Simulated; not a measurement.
Values are calculated unless marked as measured or tabulated.
Au3+, 76 electrons, occupied as [Xe] 4f14 5d8. Level of theory: scalar-relativistic Kohn-Sham, BLYP, spin-polarised, spherical densities, finite nucleus; open shells are filled with parallel spins first (spin-orbit coupling, left out, can overturn this in heavy ions); Fermi nuclear charge, rms radius 5.4371 fm (a radial shooting solver on a logarithmic mesh with Libxc functionals).

Radial electron density D(r) = 4 pi r^2 rho(r):

r (bohr),D(r) (e/bohr),spin D(r)
0.000741,6.618,-0.0000329
0.0009963,10.32,-0.0000510
0.001339,15.86,-0.0000779
0.001801,23.91,-0.000116
0.002421,35.13,-0.000168
0.003255,49.87,-0.000235
0.004377,67.63,-0.000311
0.005884,86.36,-0.000387
0.007911,102.0,-0.000449
0.01064,109.4,-0.000490
0.0143,106.3,-0.000500
0.01923,98.38,-0.000291
0.02585,100.3,0.00133
0.03503,122.5,0.00921
0.0471,146.1,0.0341
0.06332,140.3,0.0893
0.08514,117.2,0.162
0.1145,124.7,0.175
0.1539,136.3,0.0598
0.2069,97.61,-0.00362
0.2782,75.67,0.231
0.374,89.56,0.361
0.5028,65.16,0.0364
0.676,31.86,0.208
0.9089,21.68,1.25
1.232,14.33,1.77
1.656,6.272,1.15
2.227,1.786,0.388
2.994,0.2942,0.0619
4.025,0.02105,0.00374
5.411,0.0004413,0.0000574

D(r) has 4 maxima, at r = 0.0112, 0.0523, 0.144, 0.374 bohr, and minima at 0.0217, 0.0930, 0.265 bohr, inside which lie 1.88, 11.00, 29.94 electrons.

Cost: the calculation behind this took 0.28 s (wall time) on one thread (processor not recorded).
